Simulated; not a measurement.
Rn6+, 80 electrons, occupied as [Hg]. Calculated with a radial shooting solver on a logarithmic mesh with Libxc functionals: Dirac Kohn-Sham, PBEsol, spin-unpolarised, spherical densities, point nucleus.

Unscreened Slater integrals over Kohn-Sham orbitals (hartree). Large and small components are both included. Empty in this configuration: 6p1/2.

\begin{tabular}{lr}
integral & value \\ \hline
F0(6s1/2,6s1/2) & 0.53498 \\
F0(6s1/2,5d5/2) & 0.62094 \\
G2(6s1/2,5d5/2) & 0.12699 \\
F0(6s1/2,5d3/2) & 0.62474 \\
G2(6s1/2,5d3/2) & 0.11634 \\
F0(6s1/2,5p3/2) & 0.64243 \\
G1(6s1/2,5p3/2) & 0.063888 \\
F0(6s1/2,6p1/2) & 0.50846 \\
G1(6s1/2,6p1/2) & 0.35024 \\
F0(5d5/2,5d5/2) & 0.84189 \\
F2(5d5/2,5d5/2) & 0.44680 \\
F4(5d5/2,5d5/2) & 0.30247 \\
F0(5d5/2,5d3/2) & 0.85394 \\
F2(5d5/2,5d3/2) & 0.45260 \\
G2(5d5/2,5d3/2) & 0.45164 \\
G4(5d5/2,5d3/2) & 0.30583 \\
F0(5d5/2,5p3/2) & 0.91167 \\
F2(5d5/2,5p3/2) & 0.47493 \\
G1(5d5/2,5p3/2) & 0.59173 \\
G3(5d5/2,5p3/2) & 0.37157 \\
F0(5d5/2,6p1/2) & 0.57600 \\
G3(5d5/2,6p1/2) & 0.082838 \\
F0(5d3/2,5d3/2) & 0.86668 \\
F2(5d3/2,5d3/2) & 0.45955 \\
F0(5d3/2,5p3/2) & 0.92788 \\
F2(5d3/2,5p3/2) & 0.48745 \\
G1(5d3/2,5p3/2) & 0.61428 \\
G3(5d3/2,5p3/2) & 0.38593 \\
F0(5d3/2,6p1/2) & 0.57904 \\
G1(5d3/2,6p1/2) & 0.086461 \\
F0(5p3/2,5p3/2) & 1.0068 \\
F2(5p3/2,5p3/2) & 0.54384 \\
F0(5p3/2,6p1/2) & 0.59322 \\
G2(5p3/2,6p1/2) & 0.047802 \\
F0(6p1/2,6p1/2) & 0.48660 \\
\end{tabular}

Run time: the calculation behind this took 0.25 s of wall time on one thread (processor not recorded).
